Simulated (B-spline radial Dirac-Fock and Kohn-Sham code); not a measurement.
**X-ray scattering factor of Es³⁺**

System: the Es³⁺ ion in the configuration 1s2 2s2 2p6 3s2 3p6 3d10 4s2 4p6 4d10 4f14 5s2 5p6 5d10 5f10 6s2 6p6, inside a Watson sphere of charge -3 and radius 3 Å (a model of the Madelung potential; inside it an electron's potential energy is raised by 14.4 eV).

Model: Dirac-Fock orbitals of the configuration average with a finite nucleus. Program: a radial finite-basis atomic code. f₀ is the Fourier transform of the spherical electron density, S the Waller-Hartree incoherent function, and s = sin θ/λ. The electron scattering factor follows from the Mott-Bethe formula f_e = 0.023934 Å⁻¹·(Z − f₀)/s².

```
s (Å⁻¹)      f₀       S  f_e (Å)
      0  96.000   0.000        –
    0.1  92.628   3.411   15.250
   0.12  91.260   4.631   12.865
   0.15  88.904   6.548   10.740
   0.18  86.281   8.459    9.395
   0.22  82.550  10.894    8.135
   0.27  77.799  13.734    6.961
   0.34  71.476  17.455    5.699
   0.41  65.853  20.941    4.719
    0.5  59.712  25.032    3.761
   0.62  53.064  29.911    2.860
   0.76  46.871  35.038    2.160
   0.93  40.904  40.573    1.608
   1.13  35.373  46.263    1.193
   1.39  29.643  52.265    0.859
    1.7  24.136  57.571    0.620
   2.09  19.018  62.795    0.438
   2.56  15.299  68.140    0.306
   3.13  12.838  73.495    0.210
   3.84  10.565  78.342    0.144
    4.7   8.112  82.239    0.098
   5.76   6.077  85.507    0.067
   7.05   4.888  88.237    0.045
```

f₀ starts at the number of electrons, 96, and has fallen to half at s ≈ 0.73 Å⁻¹. The sum of ⟨r²⟩ over the electrons is 48.41 bohr². For an ion f_e diverges as s goes to zero, because of the net charge.

Values without a named source are computed, but for edge energies of neutral atoms, which are taken from tables.
